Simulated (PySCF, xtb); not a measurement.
methylselanylethene (C3H6Se), SMILES C=C[Se]C. The values are those of a single conformer.

Harmonic wavenumbers (cm⁻¹) from GFN2-xTB run with xtb at its own minimum, in rising order: 63, 134, 171, 327, 525, 567, 572, 851, 873, 879, 976, 991, 1217, 1283, 1380, 1433, 1437, 1634, 3002, 3012, 3033, 3040, 3095, 3123.

### Question
What does B3LYP-D3(BJ)/def2-SVP (PySCF 2.14.0) give at its own minimum? (Estimate from the structure and the level; the computed values follow.)

### Answer
60, 131, 180, 353, 568, 594, 609, 906, 907, 915, 985, 1018, 1264, 1300, 1394, 1439, 1452, 1657, 3048, 3132, 3156, 3158, 3164, 3229. Paired by order, the mean absolute difference is 42 cm⁻¹ and the zero-point energies are 48.1 and 49.5 kcal/mol.
